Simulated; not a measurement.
System: SeBr, charge 0, doublet. SeBr (SMILES [Se]Br, doublet).
B3LYP-D3(BJ)/def2-TZVP minimum from the program:
```xyz
2

Se     0.0000     0.0000    -1.1641
Br     0.0000     0.0000     1.1308
```
Charge 0, spin multiplicity 2.

Property: atomisation energy (electronic, to ground-state atoms), in kJ/mol. Open shells are spin-unrestricted; no spin-orbit coupling. Cores are frozen in correlated methods (noble-gas shells, and filled d and f shells in the p block). No relativity. CBS(X,Y): correlation extrapolated as X^-3, Hartree-Fock from the larger set (Q,5: extrapolated as (X+1)exp(-9√X)). A bracket is a step between two methods taken in the basis named. Spin-orbit terms, left out, reach several kcal/mol for Br and I, and more for heavier atoms.

CCSD(T)/CBS(cc-pVQZ,cc-pV5Z) + [CCSDT(Q) - CCSD(T)]/cc-pVQZ + [CCSDTQ - CCSDT(Q)]/cc-pVDZ gives 240.2 kJ/mol.

Problem. What does PBE/def2-TZVPD give here, and how do the other levels compare?

Solution. PBE gives 274.4 kJ/mol, 34.2 kJ/mol above it. Differences of the others: r2SCAN/def2-TZVPD 15.9; B3LYP/def2-TZVPD -1.5; wB97M-V/def2-TZVPD -7.6; CCSD(T)/CBS(cc-pVQZ,cc-pV5Z) -1.5 kJ/mol. Nearer than PBE: r2SCAN/def2-TZVPD, B3LYP/def2-TZVPD, wB97M-V/def2-TZVPD, CCSD(T)/CBS(cc-pVQZ,cc-pV5Z).
